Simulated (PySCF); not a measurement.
CaCl2, singlet, geometry from GFN2-xTB. It is strongly bent, whereas the real gas-phase molecule is linear or nearly so, with almost no dipole moment; the results below belong to the bent shape.

PySCF was given this input:
```python
from pyscf import gto, scf

mol = gto.Mole()
mol.atom = '''
    Ca    0.20833325   -0.77248415   -0.00231624
    Cl    1.27221329    0.83465715   -1.36523888
    Cl   -1.51731124    0.07414773    1.36796387
'''
mol.basis = '6-31g*'
mol.verbose = 4
mol.build()

mf = scf.RHF(mol)
mf.kernel()
```

Question: What does this run give for the number of basis functions, HOMO-LUMO gap, total energy, dipole moment, nuclear repulsion energy, HOMO energy?

Answer: 
The number of basis functions is 58, the HOMO-LUMO gap is 10.16 eV and the total energy comes out as -1595.821544 Ha. The dipole moment comes out as 9.04 D and the nuclear repulsion energy is 190.8754 Eh. The HOMO energy is -10.99 eV.
